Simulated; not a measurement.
A nudged elastic band was laid between two geometries of C2H6BFSi (11 atoms, charge 0, multiplicity 1).

These are results of RKS BLYP-D4/cc-pVDZ, not measurements.

```
movable images  : 7
climbing image  : yes
spring          : 5.0 eV/Å²
optimiser       : quadratic models (default)
start path      : through a guess of the saddle point
force threshold : 0.03 eV/Å
iteration limit : 60
end points      : relaxed
```

First end point:

```xyz
11
Properties=species:S:1:pos:R:3
F 1.429 1.547 0.846
C 0.978 0.369 0.211
C -0.038 -0.460 1.048
B -0.992 -1.004 -0.088
Si -0.266 0.474 -1.312
H 1.873 -0.247 -0.032
H 0.356 -1.089 1.874
H -0.737 0.280 1.533
H -1.758 -1.935 -0.068
H 0.275 0.251 -2.702
H -1.055 1.758 -1.288
```

Last end point:

```xyz
11
Properties=species:S:1:pos:R:3
F 1.124 1.690 1.241
C 0.911 0.641 0.316
C 0.057 -0.531 0.906
B -1.082 -0.760 -0.223
Si -0.504 0.966 -0.995
H 1.904 0.316 -0.057
H 0.674 -1.437 1.104
H -0.376 -0.206 1.873
H -1.957 -1.577 -0.332
H -0.394 -0.690 -1.417
H -0.293 1.531 -2.395
```

Question: What changes between the two ends?

Answer: No bond is made or broken.

Question: Give the energies along the band, and the barrier.

Answer: The forces met the threshold. The highest image is number 6 of 0 to 8, 0.42 eV above the first end and 0.10 eV above the last; the last end lies 0.32 eV above the first. A vibrational analysis at the climbing image gives one clearly imaginary mode, 447i cm⁻¹: a first-order saddle point.

```csv
image,path coordinate (Å),energy (eV)
0,0.00,0.00
1,0.49,0.02
2,0.99,0.06
3,1.48,0.10
4,1.97,0.16
5,2.46,0.30
6,2.96,0.42
7,3.23,0.36
8,3.51,0.32
```

Question: What is the geometry of the highest image?

Answer: 
```xyz
11
Properties=species:S:1:pos:R:3
F 1.072 1.683 1.204
C 0.928 0.599 0.306
C 0.060 -0.567 0.908
B -1.168 -0.706 -0.126
Si -0.415 0.816 -1.091
H 1.947 0.281 0.003
H 0.639 -1.485 1.145
H -0.366 -0.184 1.862
H -2.009 -1.554 -0.269
H -0.132 -0.656 -1.621
H -0.488 1.717 -2.302
```

Question: What are the harmonic wavenumbers there?

Answer: 447i, 132, 274, 404, 481, 545, 631, 671, 708, 717, 782, 831, 855, 906, 933, 983, 1072, 1101, 1179, 1285, 1354, 1794, 2096, 2624, 2938, 2963, 2988 cm⁻¹.

Run time: 3.4 min on 2 threads of Arm Neoverse V1, with other jobs on the host, peak memory 0.15 GiB.
